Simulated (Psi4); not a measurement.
HS₂ (SMILES [S]S), doublet, geometry from GFN2-xTB.

Input for Psi4:
```
memory 2 GB

molecule {
0 2
S     0.91067831   -0.45184823   -0.02081956
S    -0.80573747    0.48637639    0.01910795
H    -1.67905351   -0.55245053    0.02738580
}

set {
  basis aug-cc-pvdz
  reference uks
}

energy('svwn')
print_variables()
```

### Question
What does this run give for the number of basis functions, <S^2>, nuclear repulsion energy, dipole moment, total energy?

### Answer

The number of basis functions comes out as 63, the <S^2> is 0.751 and the nuclear repulsion energy is 78.7452 Eh. The dipole moment comes out as 1.67 D and the total energy comes out as -794.892102 Ha.

These values belong to the state on which the SCF converged, which isn't shown to be the lowest.
